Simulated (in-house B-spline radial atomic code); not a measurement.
Successive ionisation energies of livermorium; each step leads to the configuration of the next row (after the last: [Kr] 4d10 4f14 5s2). Dirac energy differences include first-order Breit, QED and recoil terms. NIST's values go from ground level to ground level; the uncertainty of those that are theory runs from under 0.1 % in few-electron ions to several per cent in heavy many-electron ones. Computed with an all-electron radial atomic-structure program (B-spline basis): Dirac-Hartree-Fock, jj configuration that fills j = l - 1/2 first, finite nuclei.

For ions that NIST doesn't list, the configuration is carried over from the isoelectronic series.

A number in brackets counts the electrons of a j subshell.

```json
{"ion": "Lv37+", "configuration": "[Xe] 4f14 5d10 5f5/2(1)", "ionisation energy (eV)": "1157.1", "highest orbital": "5f5/2", "largest mean radius (bohr)": "0.53024"}
{"ion": "Lv38+", "configuration": "[Xe] 4f14 5d10", "ionisation energy (eV)": "1423.2", "highest orbital": "5d5/2", "largest mean radius (bohr)": "0.51166"}
{"ion": "Lv39+", "configuration": "[Xe] 4f14 5d3/2(4) 5d5/2(5)", "ionisation energy (eV)": "1467.5", "highest orbital": "5d5/2", "largest mean radius (bohr)": "0.5085"}
{"ion": "Lv40+", "configuration": "[Xe] 4f14 5d3/2(4) 5d5/2(4)", "ionisation energy (eV)": "?", "highest orbital": "?", "largest mean radius (bohr)": "?"}
{"ion": "Lv41+", "configuration": "[Xe] 4f14 5d3/2(4) 5d5/2(3)", "ionisation energy (eV)": "1557.2", "highest orbital": "5d5/2", "largest mean radius (bohr)": "0.50293"}
{"ion": "Lv42+", "configuration": "[Xe] 4f14 5d3/2(4) 5d5/2(2)", "ionisation energy (eV)": "1602.6", "highest orbital": "5d5/2", "largest mean radius (bohr)": "0.50021"}
{"ion": "Lv43+", "configuration": "[Xe] 4f14 5d3/2(4) 5d5/2(1)", "ionisation energy (eV)": "?", "highest orbital": "?", "largest mean radius (bohr)": "?"}
{"ion": "Lv44+", "configuration": "[Xe] 4f14 5d3/2(4)", "ionisation energy (eV)": "1747.0", "highest orbital": "5d3/2", "largest mean radius (bohr)": "0.47889"}
{"ion": "Lv45+", "configuration": "[Xe] 4f14 5d3/2(3)", "ionisation energy (eV)": "?", "highest orbital": "?", "largest mean radius (bohr)": "?"}
{"ion": "Lv46+", "configuration": "[Xe] 4f14 5d3/2(2)", "ionisation energy (eV)": "1842.7", "highest orbital": "5d3/2", "largest mean radius (bohr)": "0.47358"}
{"ion": "Lv47+", "configuration": "[Xe] 4f14 5d3/2(1)", "ionisation energy (eV)": "1891.1", "highest orbital": "5d3/2", "largest mean radius (bohr)": "0.47113"}
{"ion": "Lv48+", "configuration": "[Xe] 4f14", "ionisation energy (eV)": "2121.9", "highest orbital": "5p3/2", "largest mean radius (bohr)": "0.46376"}
{"ion": "Lv49+", "configuration": "[Kr] 4d10 4f14 5s2 5p1/2(2) 5p3/2(3)", "ionisation energy (eV)": "2171.5", "highest orbital": "5p3/2", "largest mean radius (bohr)": "0.46155"}
{"ion": "Lv50+", "configuration": "[Kr] 4d10 4f14 5s2 5p1/2(2) 5p3/2(2)", "ionisation energy (eV)": "2221.4", "highest orbital": "5p3/2", "largest mean radius (bohr)": "0.45963"}
{"ion": "Lv51+", "configuration": "[Kr] 4d10 4f14 5s2 5p1/2(2) 5p3/2(1)", "ionisation energy (eV)": "2271.5", "highest orbital": "5p3/2", "largest mean radius (bohr)": "0.45773"}
{"ion": "Lv52+", "configuration": "[Kr] 4d10 4f14 5s2 5p1/2(2)", "ionisation energy (eV)": "2668.7", "highest orbital": "5p1/2", "largest mean radius (bohr)": "0.39562"}
{"ion": "Lv53+", "configuration": "[Kr] 4d10 4f14 5s2 5p1/2(1)", "ionisation energy (eV)": "2728.9", "highest orbital": "5p1/2", "largest mean radius (bohr)": "0.3938"}
```

(1) Fill in the row of Lv40+.

(2) Fill in the row of Lv43+.

(3) Fill in the row of Lv45+.

Answers

(1) ionisation energy (eV): 1512.2; highest orbital: 5d5/2; largest mean radius (bohr): 0.50569.

(2) ionisation energy (eV): 1648.4; highest orbital: 5d5/2; largest mean radius (bohr): 0.49752.

(3) ionisation energy (eV): 1794.6; highest orbital: 5d3/2; largest mean radius (bohr): 0.47606.

Cost: 18 timed runs behind this took 0.62 to 1.6 s of wall time each (median 1 s), on one thread (processor not recorded).
